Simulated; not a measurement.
Several settings on one geometry of BeMe(OMe) (C₂H₆BeO) (that of the charge 0 singlet, r2SCAN-D4/def2-TZVP). The program on 4 threads of Arm Neoverse V1 on a shared host; times are rough.

| atom | x (Å) | y (Å) | z (Å) |
| --- | --- | --- | --- |
| Be1 | 0.027 | -0.185 | 0.534 |
| C2 | 0.111 | -0.734 | 2.128 |
| H3 | -0.850 | -0.650 | 2.644 |
| H4 | 0.838 | -0.168 | 2.720 |
| H5 | 0.409 | -1.786 | 2.185 |
| O6 | -0.041 | 0.267 | -0.777 |
| C7 | -0.109 | 0.719 | -2.083 |
| H8 | -1.048 | 1.254 | -2.261 |
| H9 | -0.055 | -0.118 | -2.788 |
| H10 | 0.720 | 1.402 | -2.301 |

Totals from different functionals, basis sets or treatments of relativity can't be compared as stabilities.

The 6-31G sets use Cartesian d functions. Correlated methods freeze 3 core orbitals.

The spins typed aren't always the lowest for that charge.

Q: Give the basis size and estimate the energy, ⟨S²⟩ and time of these runs.

| run | method | charge | state | further keys |
| --- | --- | --- | --- | --- |
| 1 | UKS PBE0-DH/6-31++G** | 0 | triplet | point_charges: [{charge: -1.00, position_ang: [5.448, -0.925, 0.994]}]; scf: {omitted_lower_state_checks: [starts]}; forces asked |
| 2 | RKS ωB97M-V/6-31G | 0 | singlet | scf: {omitted_lower_state_checks: [starts]} |
| 3 | UKS LDA (SPW92)/aug-cc-pVDZ | -1 | doublet | scf: {lower_state_search: light}; forces asked |

A: 
| run | functions | energy (Eh) | ⟨S²⟩ | wall time |
| --- | --- | --- | --- | --- |
| 1 | 112 | -169.3832 | 2.01 | 15 s |
| 2 | 48 | -169.7205 | – | 2.3 s |
| 3 | 146 | -168.3233 | 0.75 | 12 s |
